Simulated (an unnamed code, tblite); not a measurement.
Spin states of Pt(dmpe)Me2 (C8H22P2Pt), formally d⁸, each relaxed with PBE-D4/def2-SVP in the unnamed code. Electronic energies in the gas phase.

In the def2 sets Pt takes a core potential; there is no spin–orbit coupling. The xTB rows come from tblite. Correlated methods freeze 18 core orbitals; core or outer-core shells of Pt are correlated, in sets that lack core-valence functions.

Singlet geometry:

```xyz
33

Pt    0.693   -0.642   -0.798
P    -1.126   -1.053    0.560
C    -2.762   -1.189   -0.285
C    -1.151   -2.494    1.709
C    -1.354    0.414    1.708
C    -0.993    1.718    0.985
P     0.613    1.507    0.038
C     1.902    1.953    1.283
C     0.636    2.960   -1.095
H    -3.599   -1.314    0.433
H    -2.730   -2.057   -0.973
H    -2.929   -0.281   -0.898
H    -2.068   -2.521    2.333
H    -0.257   -2.449    2.360
H    -1.088   -3.422    1.107
H    -0.666    0.242    2.565
H    -2.385    0.439    2.120
H    -0.933    2.578    1.685
H    -1.766    1.969    0.227
H     1.761    2.975    1.691
H     1.878    1.215    2.109
H     2.896    1.881    0.798
H     0.541    3.923   -0.554
H     1.592    2.945   -1.656
H    -0.189    2.858   -1.827
C     2.319   -0.210   -2.070
H     1.934    0.280   -2.994
H     2.855   -1.130   -2.380
H     3.064    0.479   -1.614
C     0.792   -2.613   -1.532
H     1.700   -3.102   -1.112
H     0.903   -2.604   -2.637
H    -0.081   -3.256   -1.283
```

Triplet geometry:

Cartesian coordinates in Å:
```
Pt -1.2485 -0.4340 -0.5175
P 0.4584 -1.6976 0.4655
C 0.4424 -1.9356 2.3028
C 0.9316 -3.3868 -0.1191
C 2.0535 -0.7404 0.1982
C 1.8096 0.7663 0.3359
P 0.2855 1.2913 -0.6164
C 0.9269 1.7379 -2.2882
C -0.1269 2.9339 0.1139
H 1.3569 -2.4457 2.6690
H -0.4483 -2.5341 2.5783
H 0.3451 -0.9491 2.7972
H 1.8600 -3.7546 0.3677
H 1.0683 -3.3575 -1.2175
H 0.1012 -4.0858 0.1021
H 2.3956 -0.9889 -0.8291
H 2.8400 -1.0911 0.9010
H 2.6915 1.3599 0.0104
H 1.6111 1.0336 1.3964
H 1.6917 2.5422 -2.2471
H 1.3573 0.8324 -2.7585
H 0.0726 2.0678 -2.9121
H 0.7381 3.6298 0.1116
H -0.9562 3.3782 -0.4714
H -0.4843 2.7823 1.1511
C -2.7771 0.3813 -1.7385
H -3.0939 1.3963 -1.4142
H -3.6661 -0.2841 -1.6741
H -2.4723 0.4354 -2.8060
C -2.2946 0.2123 1.3049
H -2.9608 -0.6324 1.5798
H -2.9022 1.1102 1.0750
H -1.6058 0.4267 2.1487
```

Only these spin states were relaxed.

Second-order perturbation terms are unreliable where d shells bring near-degenerate states, and here MP2/def2-SVP lies more than 0.4 eV from the median of the functionals without such a term.

```
           level  triplet − singlet (kJ/mol)  lowest of these
        GFN1-xTB                       278.0          singlet
        GFN2-xTB                       246.7          singlet
     HF/def2-SVP                       208.8          singlet
 PBE-D4/def2-SVP                       226.4          singlet
PBE0-D4/def2-SVP                       232.0          singlet
    MP2/def2-SVP                       268.7          singlet
```

```
  state  donor atoms  mean metal–ligand distance (Å)  range (Å)  Mulliken spin on the metal (PBE0)
singlet            4                           2.207  2.11–2.31                                  0
triplet            4                           2.242  2.12–2.34                               0.99
```

⟨S²⟩ at PBE0-D4/def2-TZVP: singlet 0.00 (pure 0.00).

The xTB methods have no spin-polarisation term.

Wall times with 33 atoms in the input: PBE-D4/def2-SVP single point in the unnamed code (2 runs), 4.5 to 10 s each on 6 threads; PBE0-D4/def2-SVP single point in the unnamed code (2 runs), 8.5 to 17 s each on 6 threads; MP2/def2-SVP single point in the unnamed code (2 runs), 9.5 to 30 s each on 6 threads; PBE-D4/def2-SVP relaxation in the unnamed code (2 runs), 38 s to 3 min each on 6 threads. They ran on Intel Xeon at 2.7 GHz. The hosts were shared, and the unnamed code was a development build.
